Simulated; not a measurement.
Values are calculated unless marked as measured or tabulated.
Am, 95 electrons, occupied as [Rn] 5f7 7s2.

Level of theory: Dirac Kohn-Sham, PBE, spin-unpolarised, spherical densities, finite nucleus; open shells fill j = l - 1/2 first; Fermi nuclear charge, rms radius 5.9048 fm (a radial shooting solver on a logarithmic mesh with Libxc functionals).

Energy parts (hartree):
total: -30496.1687
kinetic: 37959.8583
electron-nucleus: -79279.6730
Hartree: 11331.8398
exchange-correlation: -508.1939

Orbitals (lengths in bohr, moments of r in powers of bohr; r(max) is where P^2 peaks):
orbital	occ.	eigenvalue (hartree)	r(max)
1s1/2	2	-4596.474	0.007664
2s1/2	2	-869.0351	0.04622
2p1/2	2	-839.9812	0.03266
2p3/2	4	-674.8258	0.04199
3s1/2	2	-221.5806	0.1307
3p1/2	2	-208.1003	0.1206
3p3/2	4	-169.7271	0.1391
3d3/2	4	-148.2176	0.1067
3d5/2	6	-140.5726	0.1115
4s1/2	2	-57.45016	0.2903
4p1/2	2	-51.26575	0.2858
4p3/2	4	-41.09981	0.3212
4d3/2	4	-31.22057	0.3084
4d5/2	6	-29.37022	0.3184
4f5/2	6	-16.36744	0.2688
4f7/2	8	-15.87198	0.2732
5s1/2	2	-12.86260	0.5981
5p1/2	2	-10.39491	0.6131
5p3/2	4	-7.89828	0.6855
5d3/2	4	-4.26922	0.7347
5d5/2	6	-3.89772	0.7581
6s1/2	2	-1.84322	1.269
6p1/2	2	-1.13000	1.383
6p3/2	4	-0.74362	1.592
7s1/2	2	-0.14207	3.452
5f5/2	6	-0.10195	0.9504
5f7/2	1	-0.06023	0.9708

The highest occupied level is 5f7/2 at -1.639 eV. Summed over all electrons, <r^2> = 96.47 bohr^2, which gives a Langevin (diamagnetic) susceptibility term of -76.4 x 10^-6 cm^3/mol. The density falls to 0.001 e/bohr^3 at r = 5.20 bohr. The electron density at the nucleus is 7.883e+06 e/bohr^3. For comparison, the ionisation energy in NIST's Atomic Spectra Database is 5.974 eV (measured). In exact Kohn-Sham theory the highest level is minus the ionisation energy, but local and semilocal functionals leave it too shallow, through self-interaction and a potential that decays too fast; potentials with the right tail come closer.

Beside tabulated values, note that spin-unpolarised runs miss the spin-polarisation part of the exchange energy of open shells.

Cost: the run behind this needed 0.23 s of wall time on one thread (processor not recorded).
